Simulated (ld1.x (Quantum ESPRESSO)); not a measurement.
**Building the PAW potential for einsteinium (PBE, non-relativistic).**

Es (Z = 99), PAW, made with ld1.x (Quantum ESPRESSO) 7.5 (PBE, non-relativistic). Core [Rn], reference 5f10.5 6d0.5 7s2 7p0. Waves: 7s (bound): rcut 3.65, rcutus 4.75 bohr; 7s channel at 1.15 Ry: rcut 3.65, rcutus 4.75 bohr; 7p (bound, empty): rcut 3.00, rcutus 3.95 bohr; 7p channel at 0.8 Ry: rcut 3.00, rcutus 3.95 bohr; 6d (bound): rcut 2.55, rcutus 2.80 bohr; 6d channel at 0.65 Ry: rcut 2.55, rcutus 2.80 bohr; 5f (bound): rcut 0.90, rcutus 0.95 bohr; 5f channel at 2 Ry: rcut 0.90, rcutus 0.95 bohr. Local part: all-electron potential smoothed inside 4.00 bohr (lloc = -1). Core correction: Bessel-smoothed model core inside 0.55 bohr. Augmentation charge: PSQ, inside the norm-conserving radii.

All-electron outer shells of the reference configuration (PBE, non-relativistic, ld1.x):

| shell | level (eV) | outermost node (bohr) | outermost maximum (bohr) |
| --- | --- | --- | --- |
| 6s | -40.29 | 0.79 | 1.37 |
| 6p | -24.18 | 0.82 | 1.52 |
| 5f | -15.74 | 0.37 | 0.81 |
| 7s | -3.51 | 1.83 | 3.88 |
| 6d | -2.94 | 0.93 | 2.10 |
| 7p | -1.40 | 2.12 | 4.92 |

(1) Does the generator finish with these settings?

## Answers

(1) No. ld1.x (Quantum ESPRESSO) 7.5 stopped with "run_pseudo: Errors in PS-KS equation": the pseudo-atom solver did not find the valence states with the expected number of nodes, which is the usual sign of a ghost state. Before that it printed "Warning: n=1, l=0 expected 0 nodes, found 1".

Run time: the calculation behind this lasted 1.2 s of wall time on one thread (processor not recorded).
